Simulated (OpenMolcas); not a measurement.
**OpenMolcas run: Yb⁴⁺**

Input:

```
&GATEWAY
Coord
1

Yb 0.0 0.0 0.0
Basis=ANO-R3
Group=XYZ
NoMove
AngMom=0.0 0.0 0.0
AMFI
&SEWARD
&RASSCF
FileOrb=start.orb
Symmetry=1
Spin=3
nActEl=12 0 0
Inactive=15 12
Ras2=0 7
CIRoot=21 21 1
SDav=21
CIMx=300
Iter=120 100
PrWF=0.3
OrbListing=Nothing
MaxOrb=0
Atom
>>> COPY $Project.JobIph JOB001
&RASSCF
FileOrb=start.orb
Symmetry=1
Spin=1
nActEl=12 0 0
Inactive=15 12
Ras2=0 7
CIRoot=28 28 1
SDav=28
CIMx=300
Iter=120 100
PrWF=0.3
OrbListing=Nothing
MaxOrb=0
Atom
CIOnly
>>> COPY $Project.JobIph JOB002
&RASSI
NrOfJobIphs=2 18 9
1 2 3 4 5 6 7 8 9 10 11 12 13 14 15 16 17 18
1 2 3 4 5 6 7 8 9
IphNames
JOB001
JOB002
EJob
SpinOrbit
DIPRint=1.0
SOCoupling=1000.0
Subsets=2
MEES
Property=10
'ANGMOM' 1 'ANGMOM' 2 'ANGMOM' 3 'MLTPL  1' 1 'MLTPL  1' 2 'MLTPL  1' 3
'AMFI' 1 'AMFI' 2 'AMFI' 3 'MLTPL  2' 6
SOProperty=3
'ANGMOM' 1 'ANGMOM' 2 'ANGMOM' 3
```

Launched by
```bash
OMP_NUM_THREADS=1 MOLCAS_MEM=2252 MOLCAS_PROJECT=a pymolcas a.inp > a.log  # once for each step of the input, in one work folder
```

A driver script runs the steps one by one and writes start.orb anew before each from the orbitals found so far, so a CI-only block uses the converged orbitals of the first block.

Output, cut to the results:

```
--- SEWARD ---
Basis set label: YB.ANO-R...9S8P5D5F3G2H.

      Electronic valence basis set:
      ------------------
      Associated Effective Charge  70.000000 au
      Associated Actual Charge     70.000000 au
      Nuclear Model: Finite nucleus - Gaussian distribution
        Gaussian exponent, Xi/bohr**(-2):  1.53143E+08

      Shell  nPrim  nBasis  Cartesian Spherical Contaminant
         s      25       9        X
         p      20       8        X
         d      12       5                 X
         f      10       5                 X
         g       6       3                 X
         h       4       2                 X
                  Relativistic X2C integrals
                  Atomic mean-field integrals
--- RASSCF ---
Wave function specifications:
      -----------------------------

      Number of closed shell electrons          54
      Number of electrons in active shells      12
      Max number of holes in RAS1 space          0
      Max nr of electrons in RAS3 space          0
      Number of inactive orbitals               27
      Number of active orbitals                  7
      Number of secondary orbitals             108
      Spin quantum number                      1.0
      State symmetry                             1
Orbital specifications:
      -----------------------

      Symmetry species                           1   2
                                                ag  au
      Frozen orbitals                            0   0
      Inactive orbitals                         15  12
      Active orbitals                            0   7
      RAS1 orbitals                              0   0
      RAS2 orbitals                              0   7
      RAS3 orbitals                              0   0
      Secondary orbitals                        46  62
      Deleted orbitals                           0   0
      Number of basis functions                 61  81
      Number of CSFs                            21
      Number of root(s) required                21
      Iter CI   SX   CI       RASSCF       Energy    max ROT     max BLB   max BLB  Level Ln srch  Step   QN
          iter iter root      energy       change     param      element    value   shift minimum  type update
 Nr of preliminary CI iterations:   1
      Total energies have been shifted. Add               -14000.00 au
        1   1   12    0   -51.08454150    0.00E+00  -1.10E-01*  16  35 2  9.51E-01*  0.00   0.00    SX    NO
        2   1   14    0   -51.51372478   -4.29E-01*  7.29E-02   14  33 2 -6.00E-01*  0.00   0.00    SX    NO
        3   1   13    0   -51.55009816   -3.64E-02* -7.63E-02   14  33 2  6.37E-01*  0.00   0.00    SX    NO
        4   1   13    0   -51.59007904   -4.00E-02* -7.35E-02   18  37 2 -5.56E-01*  0.00   0.00    SX    NO
        5   1   13    0   -51.58752898    2.55E-03* -2.22E-02   18  37 2  5.97E-01*  0.00   0.50    LS   YES
        6   1   13    0   -51.81107650   -2.24E-01* -2.83E-02   17  36 2  2.36E-01*  0.00   1.65    SX   YES
        7   1   13    0   -51.82827861   -1.72E-02*  2.23E-02   17  36 2 -1.74E-01*  0.00   0.57    SX   YES
        8   1   13    0   -51.83419336   -5.91E-03*  2.00E-02   16  35 2  1.55E-01*  0.00   0.54    SX   YES
        9   1   13    0   -51.83814842   -3.96E-03*  1.80E-02   19  38 2 -1.34E-01*  0.00   0.53    SX   YES
       10   1   13    0   -51.84004482   -1.90E-03* -1.68E-02   17  36 2  1.27E-01*  0.00   0.52    SX   YES
        ...
       25   1   12    0   -51.85105485   -5.26E-03*  2.66E-03   19  38 2 -3.87E-02*  0.00   0.70    QN   YES
       26   1    9    0   -51.85221622   -1.16E-03* -3.72E-05   16  42 2  3.52E-04*  0.00   1.00    QN   YES
       27   1    8    0   -51.85221635   -1.36E-07*  8.53E-06   15  18 1 -5.69E-05   0.00   1.09    QN   YES
       28   1    4    0   -51.85221636   -3.01E-09  -4.08E-07   16  35 2  3.80E-06   0.00   1.01    QN   YES
      Convergence after 28 iterations
       29   1    4    0   -51.85221636   -1.27E-11  -4.08E-07    3  18 1  6.18E-07   0.00   1.01    QN   YES
      Natural orbitals and occupation numbers for root  1
      sym 2:   2.000000   1.687430   1.687430   1.944399   1.368170   1.944399   1.368170
      Natural orbitals and occupation numbers for root  2
      sym 2:   1.408885   1.408885   1.978574   2.000000   1.978574   1.612541   1.612541
      Natural orbitals and occupation numbers for root  3
      sym 2:   1.723442   2.000000   1.723442   1.922736   1.922736   1.353822   1.353822
...
--- RASSI ---
SPIN-FREE ENERGIES:
  (Shifted by EMIN (a.u.) =     -14051.8913959696)

 SF State       Relative EMIN(au)   Rel lowest level(eV)    D:o, cm**(-1)      L_eff

     1             0.0000000000        0.0000000000              0.0000         5.0
     2             0.0000000000        0.0000000000              0.0000         5.0
     3             0.0000000000        0.0000000000              0.0000         5.0
     4             0.0000000000        0.0000000000              0.0000         5.0
     5             0.0000000000        0.0000000000              0.0000         5.0
     6             0.0000000000        0.0000000000              0.0000         5.0
     7             0.0000000000        0.0000000000              0.0000         5.0
     8             0.0000000000        0.0000000000              0.0000         5.0
     9             0.0000000000        0.0000000000              0.0000         5.0
    10             0.0000000000        0.0000000000              0.0000         5.0
    11             0.0000000000        0.0000000000              0.0000         5.0
    12             0.0391796120        1.0661315550           8598.9309         3.0
    13             0.0391796120        1.0661315550           8598.9309         3.0
    14             0.0391796120        1.0661315550           8598.9309         3.0
    15             0.0391796120        1.0661315550           8598.9309         3.0
    16             0.0391796120        1.0661315550           8598.9309         3.0
    17             0.0391796120        1.0661315550           8598.9309         3.0
    18             0.0391796120        1.0661315550           8598.9309         3.0
    19             0.0448351653        1.2200270013           9840.1814         4.0
    20             0.0448351653        1.2200270013           9840.1814         4.0
    21             0.0448351653        1.2200270013           9840.1814         4.0
...
```

Levels above the lowest, from the spin-orbit matrix, grouped by J:

```csv
Configuration,Term,J,E (eV),Measured (eV),g,Term weight %,Second
4f12,3H,6,0.0000,0.0000,1.167,100,
4f12,3F,4,0.8628,,1.115,55,35 1G
4f12,3H,5,1.1613,1.1878,1.033,100,
4f12,3H,4,1.8438,1.7860,0.969,57,34 3F
4f12,3F,3,2.2274,2.0299,1.084,100,
4f12,3F,2,2.8081,2.0925,0.666,100,
```

Against the 4 measured excited levels shown (the list in Tchang-Brillet, Wyart, Meftah and Ait Mammar, Atoms 6, 52 (2018)) the mean absolute deviation is 2000 cm-1; the largest miss in energy is 4f12 3F2: computed 2.8081, measured 2.0925 eV (+34.2 %).

Notes on one computed level and its measured partner. Energies are in eV, and the miss is computed minus measured.

```csv
Level,Measured,Computed,Miss,Term weight %,Paired by,Pair
4f12 3F2,2.0925,2.8081,+0.7156,100,name (listed term from a fit),firm
```

"Name" means that the configuration has one term of that name, and list and calculation one level of it with that J. This measured value was read from a digital text, not a scan. The spin-orbit step lacks a higher 1D term of 4f12, which would mix with 4f12 3F2 and lower it. The pairing is firm, so the calculation misses by this amount.

Some high roots are left out of the spin-orbit mixing, which shifts the levels that they would mix with. Without dynamic correlation the higher terms of the ground configuration tend to stand too high. Computed and measured levels are paired by configuration, term and J, however far they differ. A level stays unpaired where the measured list used here lacks it, where its name finds no single partner or where under 55 % of it is one term. A level without a partner can miss by more than the paired ones, and the real levels can be mixed otherwise than the computed ones. Levels of configurations outside the active space are missing. The first state left out of the spin-orbit step lies near 30000 cm-1 above the lowest spin-free state of the reference (among the parities and spins computed), and the list stops at four fifths of that energy or lower.

The RASSCF and RASSI steps took 35 s on 1 thread of Arm Neoverse N1, on a shared host; the integral step is not counted.

The term weight is that of the spin-free term in the level, not the purity of its configuration.
